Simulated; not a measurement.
**A basis-limit estimate, worked out**

An elementary step of CH₈BNO₂, closed shell (CH₆BNO₂ ([CH3][NH][B]([OH])[OH]) + H₂ → BH₃O₂ ([OH][BH][OH]) + CH₅N ([CH3][NH2]) (still joined by a long B–N bond); B–N, H–H broken or loosened, B–H, N–H formed or tightened). “Start” and “end” are the PBE0-D4/def2-TZVP structures reached by relaxing down either side of its saddle point, with the molecules still in contact.

Basis: def2-TZVPP and def2-QZVPP; cores frozen in the correlated methods.

Energies in eV:

| quantity | end | start |
| --- | --- | --- |
| Hartree–Fock, triple zeta (X = 3) | -7390.60620 | -7391.25217 |
| Hartree–Fock, quadruple zeta (X = 4) | -7390.96356 | -7391.62200 |
| MP2 correlation, X = 3 | -27.32904 | -27.08657 |
| MP2 correlation, X = 4 | -29.33057 | -29.09252 |
| CCSD(T) correlation, X = 3 | -29.26566 | -29.00971 |

**Question.** Work out the step energy at the basis limit: extrapolate Hartree–Fock as E(X) = E∞ + A exp(−7.88 √X) and the MP2 correlation as E(X) = E∞ + B X^−2.97 (the exponents that Neese and Valeev fitted for def2-TZVPP and QZVPP), then add CCSD(T) − MP2 in triple zeta.

**Answer.** Each step is linear, so take the differences first (end − start): Hartree–Fock 0.64597 (X = 3) and 0.65844 (X = 4); MP2 correlation -0.24247 and -0.23805; CCSD(T) correlation -0.25595.
Two points give E∞ = E(4) + w [E(4) − E(3)], with w = 1/(exp(7.88 (2 − √3)) − 1) = 0.1377 for Hartree–Fock and w = 1/((4/3)^2.97 − 1) = 0.7407 for the correlation.
Hartree–Fock: 0.65844 + 0.1377 × 0.01247 = 0.6602 eV.
MP2 correlation: -0.23805 + 0.7407 × 0.00442 = -0.2348 eV.
CCSD(T) − MP2: -0.25595 − (-0.24247) = -0.0135 eV.
Sum: 0.6602 + (-0.2348) + (-0.0135) = 0.4119 eV, or 9.50 kcal/mol. Plain CCSD(T) in triple zeta gives 0.3900 eV, so the larger basis shifts the result by 0.0219 eV.

T1 diagnostic: at most 0.012.

Labels in which every atom is bracketed show which atoms are joined, not bond orders.

For scale, one of the runs: CCSD(T)/def2-TZVPP, 267 basis functions, launched by `dft run in.yaml --threads 8 --pin off --events-out ev --progress --plain --max-ram 19148MiB`. Time: 69 s of wall clock on 8 CPU threads of a Oxide Virtual Turin-like; the host was shared. Peak host memory: 7.4 GiB.
